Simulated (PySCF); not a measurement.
This PySCF input asks for the NMR shieldings of C$_{4}$H$_{10}$AsBO; the geometry comes from GFN2-xTB.

```python
import basis_set_exchange as bse
import numpy as np
from pyscf import gto, dft
from pyscf.prop import nmr

atoms = """
C    -1.893773    0.016212    0.865989
C    -0.987576    0.071896   -0.098500
C    -0.191196   -1.144406   -0.496310
O     1.155128   -0.946541   -0.101986
B     1.882987   -1.837781    0.547458
As    1.321072    1.767438   -0.517940
C    -0.613677    1.325077   -0.805072
H    -2.123526   -0.901377    1.381428
H    -2.449592    0.887377    1.170398
H    -0.202346   -1.257478   -1.588695
H    -0.598181   -2.051256   -0.035953
H     1.453501   -2.894766    0.850822
H     2.978328   -1.508648    0.795555
H     1.067940    3.267931   -0.597678
H     1.190745    1.862154    0.970346
H    -1.238396    2.152813   -0.465360
H    -0.758434    1.203386   -1.884413
"""
names = dict.fromkeys(["C", "O", "B", "As", "H"], "pcSseg-1")
basis = {el: gto.basis.parse(bse.get_basis(n, elements=[el], fmt="nwchem")) for el, n in names.items()}
mol = gto.M(atom=atoms, basis=basis, charge=0, verbose=0)
mf = dft.RKS(mol, xc="PBE0")
mf.grids.level = 2
mf.grids.alignment = dft.numint.BLKSIZE   # the property module wants whole blocks of grid points
mf.conv_tol = 1e-9
mf.kernel()

calc = nmr.RKS(mf)   # GIAO
C = mf.mo_coeff
Co = C[:, mf.mo_occ > 0]
resp = mf.gen_response(singlet=True, hermi=2)
def vind(x):   # induced exchange potential for any number of trial vectors
    d = np.einsum("pi,xij,qj->xpq", C, 2 * x.reshape(-1, C.shape[1], Co.shape[1]), Co, optimize=True)
    return np.einsum("xpq,pi,qj->xij", resp(d - d.transpose(0, 2, 1)), C, Co, optimize=True).ravel()
mo1, _ = nmr.rhf.solve_mo1(calc, with_cphf=vind)
sigma = calc.kernel(mo1)
for i, s in enumerate(sigma):   # ppm
    print("%2d %-2s %9.2f" % (i, mol.atom_pure_symbol(i), np.trace(s) / 3))
```

**Question.** Give the expected output.

**Answer.** 
```
 0 C      67.74
 1 C      30.62
 2 C     101.80
 3 O      90.15
 4 B      55.55
 5 As   1667.78
 6 C     158.91
 7 H      26.46
 8 H      26.40
 9 H      26.70
10 H      27.11
11 H      26.52
12 H      26.78
13 H      28.04
14 H      28.73
15 H      28.34
16 H      29.50
```

These numbers come from an equivalent density-fitted implementation of the same equations, which agrees with the script to about 0.01 ppm for H and up to a few tenths of a ppm for heavy atoms, so last digits may differ.

Relativistic effects, spin–orbit coupling among them, are left out; they matter for As and for the light atoms bonded to it.

Size and cost of the density-fitted run: 193 basis functions, 53 s wall time on 1 thread of an Arm Neoverse N1, shared host; peak memory 1 GiB.
